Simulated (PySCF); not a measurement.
Order these species by their calculated properties.

Each SMILES stands for a single optimised conformer of the isolated species (atoms past krypton carry core potentials, spin–orbit coupling is left out); the electronic structure was computed with PySCF and density fitting.

The conformers computed, where there is a choice (atom-mapped SMILES and torsion angles):
- `[CH3:1][CH2:2][O:3][Si@@H:4]([SiH3:5])[SiH2:6][SiH3:7]`: C1–C2–O3–Si4 173°, C2–O3–Si4–Si5 61°, O3–Si4–Si6–Si7 20°
- `[CH3:1][CH:2]([CH3:3])[CH2:4][CH:5]([F:6])[F:7]`: C1–C2–C4–C5 174°, C2–C4–C5–F6 -58°
- `[CH3:1][C:2]([CH3:3])([CH3:4])[BH:5][CH:6]1[CH2:7][CH2:8]1`: C1–C2–B5–C6 6°, C2–B5–C6–C7 141°

Task: Rank by HOMO energy, highest first (CAM-B3LYP/def2-SVPD at PBE0-D3(BJ)/def2-SVP geometries).
A. `N#CC1=CN2C=CC=CC2=C1`
B. `C[N+]#[C-]->[Ag][Cl]`
C. `CC(C)CC(F)F`
D. `[SiH3][SiH2][Si@@H](OCC)[SiH3]`

Result: A (-7.35 eV), B (-8.25 eV), D (-8.59 eV), C (-10.69 eV).

Task: Rank by HOMO–LUMO gap, highest first (CAM-B3LYP/def2-SVPD at PBE0-D3(BJ)/def2-SVP geometries).
A. `N#Cc1cc2ccccn2c1`
B. `CCO[Si@@H]([SiH3])[SiH2][SiH3]`
C. `CC(C)CC(F)F`
D. `C[N+]#[C-]->[Ag][Cl]`

Result: C (11.93 eV), B (8.93 eV), D (7.92 eV), A (6.83 eV).

Task: By how much do the two ends of that ranking differ?

Result: By 5.10 eV, between `CC(C)CC(F)F` and `N#Cc1cc2ccccn2c1`.

Task: Rank by dipole moment, lowest first (CAM-B3LYP/def2-SVPD at PBE0-D3(BJ)/def2-SVP geometries).
A. `CCO[Si@@H]([SiH3])[SiH2][SiH3]`
B. `CC(C)CC(F)F`
C. `C[N+]#[C-]->[Ag][Cl]`
D. `N#CC1=CN2C=CC=CC2=C1`

Result: A (1.19 D), B (2.43 D), D (6.26 D), C (11.81 D).

Task: Give the two extremes of that set in atomic units.

Result: `CCO[Si@@H]([SiH3])[SiH2][SiH3]`: 0.47 au; `C[N+]#[C-]->[Ag][Cl]`: 4.65 au.

Task: Rank by static isotropic polarisability, lowest first (CAM-B3LYP/def2-SVPD at PBE0-D3(BJ)/def2-SVP geometries).
A. `C(O[Si@H]([SiH2][SiH3])[SiH3])C`
B. `C[N+]#[C-]->[Ag][Cl]`
C. `N#Cc1cc2ccccn2c1`
D. `FC(F)CC(C)C`

Result: D (64.1 au), B (75.6 au), C (120.3 au), A (150.4 au).

Task: Give the two extremes of that set as polarisability volumes in Å³.

Result: `CC(C)CC(F)F`: 9.50 Å³; `CCO[Si@@H]([SiH3])[SiH2][SiH3]`: 22.29 Å³.

Task: Rank by lowest singlet excitation, highest first (TDDFT CAM-B3LYP/def2-SVPD at PBE0-D3(BJ)/def2-SVP geometries).
A. `N#CC1=CN2C=CC=CC2=C1`
B. `C[N+]#[C-]->[Ag][Cl]`
C. `CC(C)CC(F)F`
D. `[Si@@H]([SiH3])(OCC)[SiH2][SiH3]`

Result: C (9.05 eV), D (5.74 eV), B (5.31 eV), A (3.98 eV).

Task: Give the two extremes of that set as wavelengths.

Result: `N#Cc1cc2ccccn2c1`: 311 nm; `CC(C)CC(F)F`: 137 nm.

Task: Rank by smallest rotational constant, lowest first (PBE0-D3(BJ)/def2-SVP).
A. `N#CC1=CN2C=CC=CC2=C1`
B. `C(BC1CC1)(C)(C)C`
C. `C(CC(C)C)(F)F`
D. `C[N+]#[C-]->[Ag][Cl]`
E. `CCO[Si@@H]([SiH3])[SiH2][SiH3]`

Result: E (0.504 GHz), A (0.595 GHz), D (0.740 GHz), B (1.034 GHz), C (1.306 GHz).

Wall-clock times: PBE0-D3(BJ)/def2-SVP geometry optimisation (5 runs, 8 to 23 atoms), 19 s to 10 min each; TDDFT CAM-B3LYP/def2-SVPD (4 runs, 8 to 21 atoms), 18 s to 9 min each. They ran on one thread of Arm Neoverse V2 (where recorded). Each time covers all that its run computed. Some hosts were shared, so the times are rough.
